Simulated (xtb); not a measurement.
xtb input (GFN1-xTB):

```bash
xtb mol.xyz --gfn 1 --sp --chrg 0 --uhf 1
```
mol.xyz:
```
8

C      0.39257997    -1.01871541    -0.39817164
C      1.14256701     0.15710465    -0.06401540
N      0.35970405     1.10353016     0.34949128
N     -1.01212068     0.58944180     0.31221798
C     -0.96000824    -0.63083089    -0.12114363
H      0.75727375    -1.96506827    -0.76805990
H      2.21187647     0.29612144    -0.12673701
H     -1.85306619    -1.22720706    -0.23718395
```

End of the output:

```
         :::::::::::::::::::::::::::::::::::::::::::::::::::::
         ::                     SUMMARY                     ::
         :::::::::::::::::::::::::::::::::::::::::::::::::::::
         :: total energy             -14.213729968260 Eh    ::
         :: gradient norm              0.029481465611 Eh/a0 ::
         :: HOMO-LUMO gap              4.751182732428 eV    ::
         ::.................................................::
         :: SCC energy               -14.382741248277 Eh    ::
         :: -> electrostatic           0.018101037871 Eh    ::
         :: repulsion energy           0.171453314697 Eh    ::
         :: dispersion energy         -0.002442034680 Eh    ::
         :: halogen bond corr.         0.000000000000 Eh    ::
         :: add. restraining           0.000000000000 Eh    ::
         :: total charge               0.000000000023 e     ::
         :::::::::::::::::::::::::::::::::::::::::::::::::::::

           -------------------------------------------------
          |                Property Printout                |
           -------------------------------------------------

    * Orbital Energies and Occupations

         #    Occupation            Energy/Eh            Energy/eV
      -------------------------------------------------------------
         1        2.0000           -0.7870853             -21.4177
         2        2.0000           -0.7174446             -19.5227
         3        2.0000           -0.6700030             -18.2317
         4        2.0000           -0.6172205             -16.7954
         5        2.0000           -0.6167385             -16.7823
         6        2.0000           -0.5854872             -15.9319
         7        2.0000           -0.5360663             -14.5871
         8        2.0000           -0.5298539             -14.4181
         9        2.0000           -0.5215827             -14.1930
        10        2.0000           -0.4515353             -12.2869
        11        2.0000           -0.4491494             -12.2220
        12        2.0000           -0.4454817             -12.1222
        13        1.0000           -0.4252952             -11.5729 (HOMO)
        14                         -0.2506925              -6.8217 (LUMO)
        15                         -0.2240094              -6.0956
        16                         -0.1223365              -3.3289
        17                         -0.1108251              -3.0157
Note: The following floating-point exceptions are signalling: IEEE_DENORMAL
normal termination of xtb
        18                         -0.1028434              -2.7985
        19                         -0.0488210              -1.3285
        20                          0.1590364               4.3276
        21                          0.2062217               5.6116
        22                          0.2466330               6.7112
        23                          0.3513062               9.5595
        24                          0.3522894               9.5863
       ...                                ...                  ...
        26                          0.6264614              17.0469
      -------------------------------------------------------------
                  HL-Gap            0.1746028 Eh            4.7512 eV
             Fermi-level           -0.3866858 Eh          -10.5223 eV

  Mulliken/CM5 charges         n(s)   n(p)   n(d)
     1C     0.01107 -0.02750   1.117  2.872  0.000
     2C     0.11558  0.15554   1.026  2.858  0.000
     3N    -0.18273 -0.29678   1.611  3.571  0.000
     4N    -0.18273 -0.29678   1.611  3.571  0.000
     5C     0.11558  0.15554   1.026  2.858  0.000
     6H     0.04774  0.10324   0.952  0.000  0.000
     7H     0.03775  0.10337   0.962  0.000  0.000
     8H     0.03775  0.10337   0.962  0.000  0.000

Wiberg/Mayer (AO) data.
largest (>0.10) Wiberg bond orders for each atom

 ---------------------------------------------------------------------------
     #   Z sym  total        # sym  WBO       # sym  WBO       # sym  WBO
 ---------------------------------------------------------------------------
     1   6 C    3.737 --     2 C    1.238     5 C    1.238     6 H    0.979
                             3 N    0.138     4 N    0.138
     2   6 C    3.974 --     3 N    1.690     1 C    1.238     7 H    0.971
     3   7 N    2.952 --     2 C    1.690     4 N    1.047     1 C    0.138
     4   7 N    2.952 --     5 C    1.690     3 N    1.047     1 C    0.138
     5   6 C    3.974 --     4 N    1.690     1 C    1.238     8 H    0.971
     6   1 H    1.000 --     1 C    0.979
     7   1 H    1.009 --     2 C    0.971
     8   1 H    1.009 --     5 C    0.971
 ---------------------------------------------------------------------------

Topologies differ in total number of bonds
Writing topology from bond orders to xtbtopo.mol

 dipole moment from electron density (au)
     X       Y       Z
   0.6069  -1.5750  -0.6156  total (Debye):    4.567

           -------------------------------------------------
          | TOTAL ENERGY              -14.213729968260 Eh   |
          | GRADIENT NORM               0.029481465611 Eh/α |
          | HOMO-LUMO GAP               4.751182732428 eV   |
           -------------------------------------------------

------------------------------------------------------------------------
------------------------------------------------------------------------
 total:
 SCF:
```
